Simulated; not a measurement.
Values are calculated unless marked as measured or tabulated.
Ge+, configuration [Ar] 3d10 4s2 4p0.75 4f0.25 (fractional occupations, a model configuration). Code: a radial shooting solver on a logarithmic mesh with Libxc functionals. Model: scalar-relativistic Kohn-Sham, B86b exchange with PBE correlation, spin-unpolarised, spherical densities, finite nucleus; Fermi nuclear charge, rms radius 4.0742 fm.

Unscreened Slater integrals over Kohn-Sham orbitals (hartree). Empty in this configuration: 5s.

integral,value
"F0(4f,4f)",0.075878
"F2(4f,4f)",0.043504
"F4(4f,4f)",0.029463
"F6(4f,4f)",0.021966
"F0(4f,4p)",0.093515
"F2(4f,4p)",0.0086275
"G2(4f,4p)",0.0013342
"G4(4f,4p)",0.00085852
"F0(4f,4s)",0.093575
"G3(4f,4s)",0.00039052
"F0(4f,3d)",0.093605
"F2(4f,3d)",0.00088222
"F4(4f,3d)",4.9364e-05
"G1(4f,3d)",1.6085e-05
"G3(4f,3d)",8.9012e-06
"G5(4f,3d)",6.0209e-06
"F0(4f,5s)",0.091572
"G3(4f,5s)",0.013945
"F0(4p,4p)",0.36302
"F2(4p,4p)",0.18950
"F0(4p,4s)",0.39878
"G1(4p,4s)",0.25909
"F0(4p,3d)",0.47330
"F2(4p,3d)",0.092442
"G1(4p,3d)",0.034744
"G3(4p,3d)",0.029825
"F0(4p,5s)",0.20324
"G1(4p,5s)",0.022447
"F0(4s,4s)",0.44958
"F0(4s,3d)",0.57254
"G2(4s,3d)",0.056006
"F0(4s,5s)",0.20903
"G0(4s,5s)",0.011979
"F0(3d,3d)",1.2629
"F2(3d,3d)",0.58777
"F4(3d,3d)",0.36639
"F0(3d,5s)",0.22482
"G2(3d,5s)",0.0067689
"F0(5s,5s)",0.16312

Derived for the open shells (J is the average intra-shell exchange parameter used in DFT+U). 4p: J = F2/5 = 0.03790 hartree. 4f: F4/F2 = 0.677, F6/F2 = 0.505, J = (286 F2 + 195 F4 + 250 F6)/6435 = 0.003680 hartree.

Run time: the calculation behind this took 0.15 s of wall time on one thread (processor not recorded).
